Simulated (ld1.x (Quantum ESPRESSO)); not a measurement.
# Transferability test, TM potential for Po (Z = 84)

Po, norm-conserving Troullier–Martins (Kleinman–Bylander form), made with ld1.x (Quantum ESPRESSO) 7.5 (PBEsol, fully relativistic). Core [Xe] 4f14, reference 5d10 6s2 6p4. Waves: 6p (bound): rc 2.35 bohr; 5d (bound): rc 1.30 bohr; 6s (bound): rc 1.65 bohr. Local part: the s channel. Core correction: a·sin(br)/r model core, default radius (core density twice the valence density).

Open shells are filled in proportion to 2j + 1 (rel_dist='average').

Energies are relative to the spin-unpolarised reference configuration 5d10 6s2 6p4; without spin polarisation the order of configurations can differ from experiment.

Q: Give the all-electron excitation energy and the error of the potential for: 5d10 6s2 6p3; 5d10 6s2 6p2; 5d10 6s2 6p1; 5d10 6s2 6p0; 5d10 6s2 6p3.5; 5d10 6s1 6p4; 5d9 6s2 6p5.

A:

| valence configuration | charge | ΔE all-electron (eV) | error AE − PS (meV) |
| --- | --- | --- | --- |
| 5d10 6s2 6p3 | +1 | 9.425 | +1.6 |
| 5d10 6s2 6p2 | +2 | 26.678 | +6.5 |
| 5d10 6s2 6p1 | +3 | 52.484 | +10 |
| 5d10 6s2 6p0 | +4 | 87.391 | -0.9 |
| 5d10 6s2 6p3.5 | +0.5 | 3.789 | +0.3 |
| 5d10 6s1 6p4 | +1 | 21.323 | +2.5 |
| 5d9 6s2 6p5 | 0 | 28.909 | -238 |

Levels in the configuration 5d10 6s2 6p0:

```
   level  all-electron (eV)  pseudo (eV)
5d j=3/2            -75.559      -75.222
5d j=5/2            -72.025      -71.717
6s j=1/2            -53.903      -53.884
```

Time and hardware: the calculation behind this needed 1.8 s on one thread (processor not recorded).
